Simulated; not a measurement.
Saddle point of C₂H₄BrCl, singlet (C₂H₄BrCl (CC(Cl)Br) → C₂H₃Cl (C=CCl) + HBr; bonds formed: Br1–H8; bonds broken: Br1–C2, C5–H8), PBE0-D4/def2-TZVP structure:

```
8
angstrom
Br -2.3861 -0.5410 0.4232
C 0.4637 -0.6507 -0.1030
H 0.1098 -1.3049 -0.8900
Cl 1.1677 -1.4259 1.1879
C 0.3247 0.7455 -0.1645
H 0.8854 1.3283 0.5588
H 0.2732 1.1495 -1.1740
H -0.8384 0.6993 0.1616
```

Energies are electronic, without zero-point energy. Barriers and step energies count from the start structure reached by relaxing down the imaginary mode; all methods use the PBE0-D4 structures, on which another method's saddle can fall below an end. Program: an electronic-structure code. Basis: def2-TZVPP, with def2-QZVPP for the basis limit. Cores are frozen in the correlated methods. Filled d shells of the heavier atoms are correlated. The def2 sets are not built for correlating such inner shells, so the correlated values are less sure here. B3LYP uses VWN-RPA correlation. Extrapolation: Hartree–Fock as exp(−7.88 √X), correlation as X^−2.97.

```
      method  barrier (eV)  step energy (eV)
       SPW92             ?             1.002
      PBE-D4         1.923             0.795
     BLYP-D4         1.824             0.616
   r2SCAN-D4         2.036             0.822
      B97M-V         2.121             0.763
     PBE0-D4             ?             0.887
    B3LYP-D4         2.090             0.703
  r2SCAN0-D4         2.282             0.890
    BHLYP-D4         2.403             0.802
CAM-B3LYP-D4         2.323             0.762
     wB97X-V             ?             0.898
     wB97M-V         2.409             0.820
      B2PLYP         2.265             0.735
    PBE-QIDH         2.517             0.951
  RPA on PBE         2.375             0.783
          HF         2.568             0.657
         MP2         2.667             0.884
        CCSD         2.622             0.777
     CCSD(T)         2.508             0.777
```

Q: Fill in the withheld barriers. (Judge from chemistry; the value comes from the calculation.)

A: By the calculation: PBE0-D4 2.241; SPW92 1.939; wB97X-V 2.510 eV. Each is the energy of the saddle less that of the start structure, by the same method.

For comparison, the barrier by CCSD(T) at an estimated basis limit (MP2 extrapolated from triple and quadruple zeta, plus CCSD(T) − MP2 in triple zeta) is 2.486 eV.

The T1 diagnostic stays at or below 0.028. The T1 diagnostic is large here, which may signal multireference character or strong orbital relaxation, so CCSD(T) is less sure.

For scale, one of the runs: CCSD(T)/def2-TZVPP, 208 basis functions, launched by `dft run in.yaml --threads 4 --pin off --events-out ev --progress --plain --max-ram 9574MiB`. Time: 75 s of wall clock on 4 CPU threads of a Oxide Virtual Turin-like; the host was shared. Peak host memory: 2.8 GiB.
